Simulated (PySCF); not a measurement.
Compound: C3H12NSi2 (doublet state).
Cartesian coordinates in Å at the GFN2-xTB level; atoms count from 1:
```xyz
18
C3H12NSi2 angstrom
C     -1.355   -1.497   -0.375
C     -1.465   -0.574    0.765
N     -0.619    0.608    0.572
C     -1.081    1.493   -0.467
Si     1.069    0.541    0.958
Si     2.416   -0.532   -0.591
H     -2.042   -1.434   -1.198
H     -0.426   -2.010   -0.542
H     -1.125   -1.048    1.691
H     -2.496   -0.232    0.902
H     -2.147    1.691   -0.332
H     -0.540    2.434   -0.394
H     -0.930    1.090   -1.474
H      1.419    1.960    1.122
H      1.074   -0.094    2.283
H      3.812   -0.090   -0.525
H      1.984   -0.308   -1.978
H      2.443   -1.992   -0.428
```

The hyperfine couplings belong to this conformer and change with its torsions.

Identity: `C([CH2])N([SiH2][SiH3])C` [radical].

Computed, not measured: UKS B3LYP, pcH-1 on C H N Si, non-relativistic, mean-field spin-orbit, GIAO (PySCF 2.14.0). The structure is a single GFN2-xTB conformer in the gas phase; no vibrational or solvent corrections. The geometry wasn't refined by DFT: couplings that depend on bond lengths, twists or pyramidal angles can differ widely from those at the functional's own minimum. Stability of the SCF solution: not tested.

**Question.** Break the g tensor into its mass correction, gauge correction and orbital-Zeeman/spin–orbit terms.

**Answer.** 
| Δg (ppm) | 1 | 2 | 3 |
| --- | --- | --- | --- |
| relativistic mass correction | -147 | -147 | -147 |
| gauge correction | 17 | 38 | 28 |
| orbital Zeeman/spin–orbit | 64 | 533 | 667 |
| total | -66 | 424 | 548 |

So g = 2.00225, 2.00274, 2.00287 and g_iso = 2.00262; the tensor is rhombic: the two nearest values differ by 20 % of g3 − g1. Axes: g3 points within 10° of the C1–H8 bond.

**Question.** What effective moment and Curie constant follow for a powder?

**Answer.** With the mean of g² = 4.0105 and S(S+1) = 0.75: μ_eff = √(⟨g²⟩S(S+1)) = 1.734 μB and χT = 0.12505·⟨g²⟩·S(S+1) = 0.376 cm³ K/mol (cgs; spin-Hamiltonian part alone).

**Question.** What are the electron Larmor frequencies g μB B/h along the three axes at 1200 mT?

**Answer.** 33.6288, 33.6371, 33.6391 GHz for g1, g2 and g3, a range of 10.3 MHz.

**Question.** How much does each term add to the isotropic shift?

**Answer.** The orbital-Zeeman/spin–orbit term 421, the mass correction -147 and the gauge correction 28 ppm, for a total of 302 ppm. The orbital-Zeeman/spin–orbit term is the largest in size. The mass correction is the same along every axis, so the anisotropy comes from the other two: their spans along these axes are 20 (gauge) and 603 ppm (orbital Zeeman/spin–orbit).

**Question.** In a frozen sample, at which fields do the three g values resonate at 9.5, 34, 94 and 263 GHz (hyperfine left aside), and which band first spreads them over more than twice a line width of 1.0 mT?

**Answer.** 
```
band    GHz  B(g3) mT  B(g2) mT  B(g1) mT  spread mT
   X    9.5    338.89    338.91    338.99       0.10
   Q   34.0   1212.87   1212.95   1213.24       0.37
   W   94.0   3353.24   3353.44   3354.26       1.03
   J  263.0   9381.93   9382.51   9384.80       2.88
```

The spread grows in proportion to the frequency. J band is the first where it exceeds 2.0 mT.

Largest spin populations (Mulliken): C1 (+1.05), N3 (+0.08) and C2 (-0.07). No atom but C1 exceeds +0.15. The positive populations add up to 1.16 and the negative ones to -0.16, together 2S = 1. The angles at C1 add up to 357.1°, so it is nearly planar; its axial dipolar tensor and the negative couplings of its protons fit spin in a p orbital normal to that plane.

The HOMO–LUMO gaps are 5.49 eV among the α and 4.05 eV among the β orbitals.

Hardware: one thread of an Intel Xeon at 2.50 GHz, no GPU, on a shared host. Cost: 3.0 min wall (with the writing of density and orbital grids), 0.97 GiB resident at most.
